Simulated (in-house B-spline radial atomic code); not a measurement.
## Cm⁸⁺: [Xe] 4f14 5d10 5f5 6s2 6p2 6d1 (an excited or competing configuration)

Computed with an all-electron radial atomic-structure program (B-spline basis): Dirac-Hartree-Fock, average of configuration, Fermi nucleus of rms radius 5.81532 fm.

Z_r = [3n² - l(l+1)]/(2<r>); Z_e = n√(-2ε); the last column is Slater's effective charge. Values are occupation-weighted means over j. An effective charge above Z reflects the relativistic contraction of the inner shells.

| shell | electrons | ε (eV) | <r> (bohr) | Z_r | Z_e | Slater |
| --- | --- | --- | --- | --- | --- | --- |
| 1s | 2 | -129320 | 0.01281 | 117.12 | 97.49 | 95.70 |
| 2s | 2 | -24844 | 0.05288 | 113.46 | 85.46 | 91.85 |
| 2p | 6 | -20808 | 0.04977 | 100.45 | 78.21 | 91.85 |
| 3s | 2 | -6534.1 | 0.1378 | 97.94 | 65.74 | 84.75 |
| 3p | 6 | -5392.5 | 0.1421 | 87.98 | 59.72 | 84.75 |
| 3d | 10 | -4269.4 | 0.1313 | 79.99 | 53.14 | 74.85 |
| 4s | 2 | -1840.5 | 0.2984 | 80.42 | 46.52 | 68.25 |
| 4p | 6 | -1456.9 | 0.3203 | 71.80 | 41.39 | 68.25 |
| 4d | 10 | -1033.9 | 0.334 | 62.87 | 34.87 | 56.85 |
| 4f | 14 | -621.1 | 0.3272 | 55.01 | 27.03 | 45.45 |
| 5s | 2 | -521.29 | 0.6167 | 60.80 | 30.95 | 38.35 |
| 5p | 6 | -395.36 | 0.6881 | 53.04 | 26.95 | 38.35 |
| 5d | 10 | -248.52 | 0.7957 | 43.36 | 21.37 | 24.85 |
| 6s | 2 | -164.63 | 1.275 | 42.36 | 20.87 | 15.40 |
| 6p | 2 | -130.15 | 1.47 | 36.06 | 18.56 | 15.40 |
| 5f | 5 | -120.64 | 1.039 | 30.31 | 14.89 | 16.60 |
| 6d | 1 | -89.23 | 1.855 | 27.50 | 15.37 | 9.00 |

The least bound orbital is 6d5/2 at -88.43 eV, and it is also the most diffuse (<r> = 1.873 bohr).

Spin-orbit splittings of the orbital energies (j = l + 1/2 above j = l - 1/2 when positive): 2p 4744 eV, 3p 1116 eV, 3d 219.2 eV, 4p 300.9 eV, 4d 54.86 eV, 4f 14.6 eV, 5p 74.84 eV, 5d 11.52 eV, 6p 16.48 eV, 5f 1.555 eV, 6d 2.001 eV.

For the 1s electron the small component carries 14.1 % of the norm, the zero-frequency Breit interaction raises the level by 593.7 eV, self-energy by 417.3 eV, and vacuum polarisation lowers it by 111 eV.

Timing: the run behind this took 2.1 s (wall time) on one thread (processor not recorded).
